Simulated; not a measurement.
All-electron atom: Ce3+ in [Xe] 4f1. Calculated with a radial shooting solver on a logarithmic mesh with Libxc functionals: scalar-relativistic Kohn-Sham, PBE, spin-unpolarised, spherical densities, point nucleus.

Unscreened Slater integrals over Kohn-Sham orbitals (cm^-1). Empty in this configuration: 5d.

\begin{tabular}{lr}
integral & value \\ \hline
F0(4f,4f) & 192250 \\
F2(4f,4f) & 89719 \\
F4(4f,4f) & 55940 \\
F6(4f,4f) & 40142 \\
F0(4f,5p) & 134360 \\
F2(4f,5p) & 50953 \\
G2(4f,5p) & 29722 \\
G4(4f,5p) & 22538 \\
F0(4f,5s) & 148210 \\
G3(4f,5s) & 32709 \\
F0(4f,4d) & 221810 \\
F2(4f,4d) & 104180 \\
F4(4f,4d) & 65993 \\
G1(4f,4d) & 123040 \\
G3(4f,4d) & 76465 \\
G5(4f,4d) & 53851 \\
F0(4f,5d) & 104800 \\
F2(4f,5d) & 31310 \\
F4(4f,5d) & 16415 \\
G1(4f,5d) & 17346 \\
G3(4f,5d) & 13682 \\
G5(4f,5d) & 10356 \\
F0(5p,5p) & 115100 \\
F2(5p,5p) & 62467 \\
F0(5p,5s) & 122200 \\
G1(5p,5s) & 82352 \\
F0(5p,4d) & 143140 \\
F2(5p,4d) & 41602 \\
G1(5p,4d) & 11927 \\
G3(5p,4d) & 11604 \\
F0(5p,5d) & 95762 \\
F2(5p,5d) & 47534 \\
G1(5p,5d) & 55798 \\
G3(5p,5d) & 34802 \\
F0(5s,5s) & 131280 \\
F0(5s,4d) & 160030 \\
G2(5s,4d) & 17899 \\
F0(5s,5d) & 99256 \\
G2(5s,5d) & 36013 \\
F0(4d,4d) & 265700 \\
F2(4d,4d) & 135350 \\
F4(4d,4d) & 90521 \\
F0(4d,5d) & 109090 \\
F2(4d,5d) & 22775 \\
F4(4d,5d) & 9723.4 \\
G0(4d,5d) & 5093.9 \\
G2(4d,5d) & 6130.0 \\
G4(4d,5d) & 5058.9 \\
F0(5d,5d) & 84516 \\
F2(5d,5d) & 44963 \\
F4(5d,5d) & 30105 \\
\end{tabular}

Derived for the open shells (J is the average intra-shell exchange parameter used in DFT+U). 4f: F4/F2 = 0.624, F6/F2 = 0.447, J = (286 F2 + 195 F4 + 250 F6)/6435 = 7242 cm^-1.

The calculation behind this took 0.1 s of wall time on one thread (processor not recorded).
